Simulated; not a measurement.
# Molecular dynamics of BF₂HSi

input.yaml

```yaml
crystal:
  periodic: [false, false, false]
  atoms:
    - { symbol: F, position_ang: [-0.420118, -0.897808, 2.149697] }
    - { symbol: B, position_ang: [-0.01033, -0.441116, 1.03756] }
    - { symbol: Si, position_ang: [-0.390021, 0.396842, -0.719324] }
    - { symbol: F, position_ang: [0.227966, -0.597871, -1.872834] }
    - { symbol: H, position_ang: [0.592502, 1.539953, -0.5951] }
basis:
  gaussian: { orbitals: def2-SVP }
hamiltonian:
  xc: pbe0
  dispersion: d4
md:
  timestep: 1.0
  n_steps: 100
  ensemble: nvt_nose_hoover
  temperature: 200.0
  initial_velocities: maxwell_boltzmann
  seed: 721009
  nose_hoover: { tau: 1.0, chain_length: 1 }
```

Run as:

```bash
$ dft run input.yaml --threads 1 --pin off --max-ram 2048MiB --backend cpu --events-out ev --progress --plain --runs-dir out
```

It starts from a relaxed structure.

Output, in part (step lines, the closing report, with atoms numbered from 0):

```
md step     0: t =     0.00 fs  T =   200.0 K  F+E_penalty+E_count = -13987.06354954 eV  E_kin = 0.077556 eV  conserved = -13986.98599354 eV  (26 SCF iters)
[... lines left out ...]
Total energy: -13987.02442812 eV, -514.0136669876 hartree
Atom 0 at    -0.427297    -0.947000     2.056784 Å, force    -0.030390    -0.186811     0.552669 eV/Å
Atom 1 at     0.047496    -0.339250     1.057487 Å, force    -0.086965     0.091724    -0.420459 eV/Å
Atom 2 at    -0.394629     0.428255    -0.720104 Å, force     0.136301     0.494946     0.178658 eV/Å
Atom 3 at     0.212533    -0.659523    -1.784181 Å, force     0.175860     0.003648    -0.196366 eV/Å
Atom 4 at     0.526942     1.661437    -0.706800 Å, force    -0.194807    -0.403507    -0.114502 eV/Å
Dipole moment:    -0.060523     0.027173     0.443099 e Å
```

The steps, from the saved trajectory:

| time (fs) | T (K) | potential energy less start (eV) | conserved less start (meV/atom) |
| --- | --- | --- | --- |
| 0.0 | 200 | 0.000 | 0.00 |
| 3.0 | 198 | 0.017 | 0.09 |
| 6.0 | 198 | 0.030 | 0.10 |
| 9.0 | 201 | 0.033 | 0.03 |
| 12.0 | 204 | 0.061 | 0.14 |
| 15.0 | 186 | 0.076 | 0.07 |
| 18.0 | 213 | 0.102 | 0.16 |
| 21.0 | 207 | 0.116 | 0.18 |
| 24.0 | 178 | 0.112 | 0.04 |
| 27.0 | 215 | 0.153 | 0.28 |
| 30.0 | 213 | 0.153 | 0.23 |
| 33.0 | 184 | 0.124 | 0.07 |
| 36.0 | 200 | 0.131 | 0.19 |
| 39.0 | 213 | 0.121 | 0.15 |
| 42.0 | 191 | 0.109 | 0.10 |
| 45.0 | 198 | 0.108 | 0.17 |
| 48.0 | 202 | 0.094 | 0.06 |
| 51.0 | 202 | 0.106 | 0.16 |
| 54.0 | 196 | 0.100 | 0.19 |
| 57.0 | 199 | 0.068 | 0.05 |
| 60.0 | 199 | 0.072 | 0.10 |
| 63.0 | 199 | 0.084 | 0.17 |
| 66.0 | 196 | 0.075 | 0.05 |
| 69.0 | 204 | 0.097 | 0.15 |
| 72.0 | 197 | 0.114 | 0.17 |
| 75.0 | 198 | 0.114 | 0.12 |
| 78.0 | 215 | 0.112 | 0.20 |
| 81.0 | 184 | 0.087 | 0.04 |
| 84.0 | 204 | 0.092 | 0.15 |
| 87.0 | 213 | 0.082 | 0.17 |
| 90.0 | 186 | 0.050 | 0.02 |
| 93.0 | 201 | 0.056 | 0.12 |
| 96.0 | 209 | 0.050 | 0.10 |
| 99.0 | 194 | 0.038 | 0.05 |

All steps were run. The conserved energy stayed within 0.37 meV per atom of its start (net change 0.069 meV per atom), so the integration is sound. A run of 0.1 ps of so small a system gives no equilibrium averages.

The same pairs are bonded in the first frame and the last. Pairs count as bonded within 1.25 times the sum of covalent radii (0.12 Å more for H–H).

Last frame:

```xyz
5
Properties=species:S:1:pos:R:3
F -0.427 -0.947 2.057
B 0.048 -0.339 1.058
Si -0.395 0.428 -0.720
F 0.212 -0.659 -1.784
H 0.527 1.661 -0.707
```

Run time: 7.4 min on 1 CPU thread of a shared host.
